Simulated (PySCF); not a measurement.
# Distorted geometries of [Dy(ox)]+

[Dy(ox)]+ (singlet in the valence; each metal's 4f electrons, 9 of them, lie in its core potential, out of spins and levels). PySCF 2.14.0, RKS PBE0, Dy lcecp-1-SVP with ECP55, O def2-SVP, C def2-SVP; non-relativistic Hamiltonian with scalar-relativistic core potentials where named; density fitting; no spin-orbit coupling. Relaxed geometry:

```xyz
7

Dy    0.0000    0.0000   -0.7259
O     1.2495    0.0000    0.8249
O    -1.2495    0.0000    0.8249
C     0.7850    0.0000    2.1188
C    -0.7850    0.0000    2.1188
O     1.4509    0.0000    3.0880
O    -1.4509    0.0000    3.0880
```

Order these distorted geometries by energy above the relaxed one, lowest first.
A.
```xyz
7

Dy    0.0842   -0.0978   -0.6271
O     1.2166   -0.0619    0.7920
O    -1.3011    0.0942    0.9090
C     0.7254    0.0397    1.9480
C    -0.8064    0.1437    2.1330
O     1.5259   -0.1313    3.1857
O    -1.4446    0.0134    2.9970
```
B.
```xyz
7

Dy    0.0057   -0.1228   -0.8713
O     1.3030    0.0267    0.9723
O    -1.2025    0.0648    0.8535
C     0.7799    0.0914    2.1490
C    -0.7940    0.0094    2.2135
O     1.5070   -0.1247    3.1226
O    -1.5991    0.0552    2.8979
```
C.
```xyz
7

Dy    0.0514    0.1524   -0.7277
O     1.3457    0.0446    0.7182
O    -1.3370    0.0507    0.7909
C     0.9050   -0.0134    2.3599
C    -0.8865   -0.0839    1.9702
O     1.5240   -0.0644    3.0768
O    -1.6026   -0.0860    3.1492
```

B (2.43 eV), A (4.13 eV), C (6.34 eV).

Which forces (eV/Å) act in the one that lies 2.43 eV up?


```
Dy   -0.17   0.61   5.48
O    -1.23   0.38  -4.67
O     1.63  -0.75  -4.60
C     2.62  -2.70   4.44
C    11.50   0.97 -12.85
O    -2.60   1.28  -1.41
O   -11.76   0.20  13.62
```
Forces carry noise of the integration grid, about 0.01 to 0.03 eV/Å.

An lcecp potential fixes the number of 4f electrons, so in runs with it no electron can move into or out of that shell.

Cost: 4 timed runs behind this (inputs of 7 atoms) needed 4.7 to 34 s of wall time each, on 2 threads of Arm Neoverse V2. The hosts were shared, so the times are rough.
